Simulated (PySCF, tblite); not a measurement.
Isomers of C5H14N2Si2, one GFN2-xTB conformer each. Single-point energies are computed at PBE0/pcSseg-1 (PySCF, gas phase, no added dispersion term), electronic only.

Question: Rank them by PBE0/pcSseg-1 energy, lowest first (kcal/mol).
A. `[CH2:1]=[CH:2][CH2:3][N:4]1[SiH2:5][CH2:6][NH:7][Si@H:8]1[CH3:9]` with C1–C2–C3–N4 -126°, C2–C3–N4–Si5 -91°, C3–N4–Si5–C6 180°, N4–Si5–C6–N7 -18°, Si5–C6–N7–Si8 25°, C6–N7–Si8–C9 -140°
B. `[CH3:1][N:2]([CH3:3])[SiH2:4][CH2:5][SiH2:6][CH2:7][C:8]#[N:9]` with C1–N2–Si4–C5 -38°, N2–Si4–C5–Si6 90°, Si4–C5–Si6–C7 69°, C5–Si6–C7–C8 59°
C. `[CH3:1]/[CH:2]=[CH:3]/[Si@H:4]1[CH2:5][CH2:6][NH:7][SiH2:8][NH:9]1` with C2–C3–Si4–C5 -118°, C3–Si4–C5–C6 160°, Si4–C5–C6–N7 -65°, C5–C6–N7–Si8 68°, C6–N7–Si8–N9 -41°
D. `[CH3:1]/[CH:2]=[CH:3]\[Si@@H:4]1[CH2:5][NH:6][CH2:7][SiH2:8][NH:9]1` with C2–C3–Si4–C5 -175°, C3–Si4–C5–N6 -162°, Si4–C5–N6–C7 68°, C5–N6–C7–Si8 -66°, N6–C7–Si8–N9 39°

Answer: C (0.0), A (14.1), D (26.7), B (37.6).

As drawn, the lowest has an N–H bond and a C=C bond outside aromatic rings, which the highest lacks; the highest has a C≡N group, which the lowest lacks. GFN2-xTB itself gives, in the same order: 0.0, 4.2, 25.7, 37.5. Both levels put the same isomer lowest; measured from each level's own lowest isomer, the values differ by up to 9.9 kcal/mol (C=CCN1[SiH2]CN[Si@H]1C: 4.2 against 14.1).

Which frontier levels, dipoles and rotational constants go with these structures?

```json
{"SMILES": "C/C=C/[Si@H]1CCN[SiH2]N1", "HOMO (eV, PBE0/pcSseg-1)": "-6.73", "LUMO (eV)": "0.06", "dipole (D)": "1.75", "A, B, C (MHz)": "2187, 633.0, 549.6"}
{"SMILES": "C=CCN1[SiH2]CN[Si@H]1C", "HOMO (eV, PBE0/pcSseg-1)": "-6.49", "LUMO (eV)": "0.25", "dipole (D)": "0.66", "A, B, C (MHz)": "1678, 959.7, 684.2"}
{"SMILES": "C/C=C\\[Si@@H]1CNC[SiH2]N1", "HOMO (eV, PBE0/pcSseg-1)": "-5.64", "LUMO (eV)": "-0.30", "dipole (D)": "1.82", "A, B, C (MHz)": "2168, 694.9, 568.9"}
{"SMILES": "CN(C)[SiH2]C[SiH2]CC#N", "HOMO (eV, PBE0/pcSseg-1)": "-6.49", "LUMO (eV)": "0.39", "dipole (D)": "4.65", "A, B, C (MHz)": "2427, 509.7, 460.2"}
```

What happens when harmonic zero-point energies from GFN2-xTB frequencies are added?

| SMILES | ZPE (kcal/mol) | electronic (kcal/mol) | with ZPE (kcal/mol) |
| --- | --- | --- | --- |
| C/C=C/[Si@H]1CCN[SiH2]N1 | 114.1 | 0.0 | 0.0 |
| C=CCN1[SiH2]CN[Si@H]1C | 113.3 | 14.1 | 13.3 |
| C/C=C\[Si@@H]1CNC[SiH2]N1 | 114.0 | 26.7 | 26.5 |
| CN(C)[SiH2]C[SiH2]CC#N | 110.6 | 37.6 | 34.2 |

The zero-point energies span 3.5 kcal/mol. The order is unchanged.

Wall-clock times with 23 atoms in the input: PBE0/pcSseg-1 NMR shielding in PySCF (4 runs), 40 to 68 s each. They ran on one thread of various Arm Neoverse and Intel Xeon processors. The hosts were shared with other jobs.
